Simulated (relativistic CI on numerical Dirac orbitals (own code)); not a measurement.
What each ingredient does to the levels of Po²³⁺

Base calculation: Dirac-Coulomb-Breit CI, orbitals from a KLI potential per configuration, model QED (radiative potential, 1s self-energy scaled to tabulated hydrogen-like ionisation energies), unscaled Slater integrals.

CI space (outside the closed core [Kr]): 4d10.4f14.5s, 4d10.4f14.5p, 4d10.4f13.5s2, 4d10.4f14.5d, 4d10.4f12.5s.5p2, 4d10.4f13.5s.5p, 4d10.4f12.5s2.5p, 4d10.4f13.5p2, 4d10.4f14.5f, 4d10.4f12.5s.5d2, 4d10.4f12.5s2.5d, 4d10.4f14.5g, 4d10.4f13.5s.5d, 4d10.4f13.5p.5d, 4d10.4f12.5s.5p.5d, 4d10.4f14.6s, 4d10.4f12.5s2.5f, 4d10.4f12.5s.5f2, 4d10.4f13.5d2, 4d10.4f13.5p.5f, 4d10.4f14.6p, 4d10.4f13.5s.5f, 4d10.4f13.5s.6s, 4d9.4f14.5s2, 4d10.4f12.5s.5p.5f, 4d10.4f12.5s2.5g, 4d9.4f13.5s2.5p, 4d10.4f14.6d, 4d10.4f13.5s.6p, 4d10.4f12.5s.5p.5g, 4d9.4f13.5s.5p2, 4d10.4f13.5s.5g, 4d10.4f14.6f, 4d10.4f14.7s, 4d9.4f14.5s.5p, 4d10.4f13.5s.6d. Levels of other configurations are missing.

The lowest level and the first level of each name with at least 55 % of one term (blank where a level has no safe partner in the second run):

```
                    Level  Base (cm⁻¹)  Shift (cm⁻¹)
      4d10.4f14.5s 2S_1/2            0             0
     4d10.4f14.5p 2P°_1/2       426214         -6725
    4d10.4f13.5s2 2F°_7/2       469636         +9059
    4d10.4f13.5s2 2F°_5/2       518276         +9050
     4d10.4f14.5p 2P°_3/2       733478         -6761
   4d10.4f13.5s.5p 4G_5/2       895688         -7378
  4d10.4f13.5s.5p 4G_11/2      1151240         -7200
   4d10.4f13.5s.5p 2D_3/2      1160725         -6721
   4d10.4f13.5s.5p 4F_9/2      1171313         -7666
   4d10.4f13.5s.5p 4D_1/2      1190935         -6865
   4d10.4f13.5s.5p 2G_9/2      1208785         -6827
   4d10.4f13.5s.5p 2F_7/2      1248370              
   4d10.4f13.5s.5p 2F_5/2      1296849         +3552
4d10.4f12.5s2.5p 4G°_11/2      1370009           -84
```

At this charge transitions that keep the count of f electrons are usually good to a few per cent. Levels that differ in their count of f electrons can be misplaced by several ten thousand cm⁻¹, since the correlation energy of f electrons is missing or only estimated; rates across such gaps can be off by orders of magnitude.

(1) One thing was changed in a second run, which moved the levels as shown. Which?
A. Breit term removed
B. configuration mixing switched off
C. QED terms removed
D. valence Slater integrals scaled by 0.9

Answers

(1) B. Configuration mixing switched off. Without mixing, levels that were pushed by configurations of the same parity and J return to their single-configuration places.

LS names give the leading component of a level, which can be under half, so a name can repeat, a term be missing and a line seem to break the LS rules.

Run times: of two timed runs behind this, the shorter took 14 s of wall time and the longer 15 s, on one thread (processor not recorded).
